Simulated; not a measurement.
Values are calculated unless marked as measured or tabulated.
Species: U55+. Configuration: [Kr] 4d1.

Code: a radial shooting solver on a logarithmic mesh with Libxc functionals. Model: Dirac Kohn-Sham, exchange-only PBE, spin-unpolarised, spherical densities, finite nucleus; open shells fill j = l - 1/2 first; Fermi nuclear charge, rms radius 5.8571 fm.

Energy parts (eV):
total: -700240.51
kinetic: 869942.00
electron-nucleus: -1690263.15
Hartree: 129688.36
exchange: -9607.72

Orbitals (lengths in bohr, moments of r in powers of bohr; <r^-3> diverges for s and p1/2; r(max) is where P^2 peaks; r(90%) holds 90 % of the orbital's charge):
orbital  occ.  eigenvalue (eV)  <1/r>    r(max)  <r^-3>  r(90%)
1s1/2       2        -118683.7  122.4  0.008131       -  0.0253
2s1/2       2        -24627.92  30.99   0.04856       -  0.0894
2p1/2       2        -23884.95  30.97   0.03463       -  0.0774
2p3/2       4        -20052.45  22.81   0.04355   35410  0.0909
3s1/2       2        -8362.642  11.45    0.1362       -   0.214
3p1/2       2        -8030.314  11.36    0.1259       -   0.206
3p3/2       4        -7118.569  9.207    0.1432    9120   0.229
3d3/2       4        -6600.273  9.086    0.1099    1624   0.205
3d5/2       6        -6413.034  8.653    0.1144    1252   0.211
4s1/2       2        -3946.108  5.445    0.2889       -   0.414
4p1/2       2        -3797.821  5.369    0.2830       -   0.411
4p3/2       4        -3493.450  4.624    0.3101    3163   0.446
4d3/2       1        -3267.153  4.506    0.2923   562.4   0.435
4d5/2       0        -3204.316  4.354    0.2994   427.5   0.444
5s1/2       0        -2287.893  3.133    0.5138       -   0.689
5p1/2       0        -2215.633  3.090    0.5134       -   0.692
5p3/2       0        -2080.192  2.758    0.5502    1437   0.736

The highest occupied level is 4d3/2 at -3267.2 eV. Summed over all electrons, <r^2> = 1.367 bohr^2, which gives a Langevin (diamagnetic) susceptibility term of -1.08 x 10^-6 cm^3/mol. For comparison, the ionisation energy in NIST's Atomic Spectra Database is 3301 eV (theoretical). In exact Kohn-Sham theory the highest level is minus the ionisation energy; the functional's error, spin-orbit coupling or QED terms that a run lacks, the filling of open shells and the uncertainty of a tabulated value can all part the two. The density falls to 0.001 e/bohr^3 at r = 0.81 bohr. The electron density at the nucleus is 6.14e+06 e/bohr^3.

Beside tabulated values, note that spin-unpolarised runs miss the spin-polarisation part of the exchange energy of open shells.

The run behind this took 0.1 s of wall time on one thread (processor not recorded).
